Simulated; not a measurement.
Several settings on one geometry of Zn(CN)2 (ZnC2N2) (that of the charge 0 singlet, PBE0-D4/def2-SVP). The program on 4 threads of Arm Neoverse V1 on a shared host; times are rough.

```tsv
atom	x (Å)	y (Å)	z (Å)
Zn1	0.002	0.003	0.000
C2	0.004	0.011	1.890
N3	-0.001	0.015	3.051
C4	-0.001	-0.009	-1.890
N5	-0.005	-0.020	-3.051
```

Totals from different functionals, basis sets or treatments of relativity can't be compared as stabilities.

DK, ANO-RCC and x2c sets are all-electron and run with scalar relativity unless a key says otherwise.

Problem. Give the basis size and estimate the energy, ⟨S²⟩, dipole and time of these runs.

```
run                    method  charge    state                                               further keys
  1     RKS ωPBEh/aug-cc-pVDZ       0  singlet  scf: {omitted_lower_state_checks: [starts]}; forces asked
  2         RKS B97/def2-TZVP       0  singlet                                               forces asked
  3  RKS r2SCAN0/x2c-TZVPPall       0  singlet  scf: {omitted_lower_state_checks: [starts]}; forces asked
```

Solution. 
```tsv
run	functions	energy (Eh)	⟨S²⟩	dipole (D)	wall time
1	151	-1964.7026	–	0.02	4 s
2	172	-1965.0071	–	0.02	4 s
3	188	-1981.5521	–	0.02	4.2 s
```
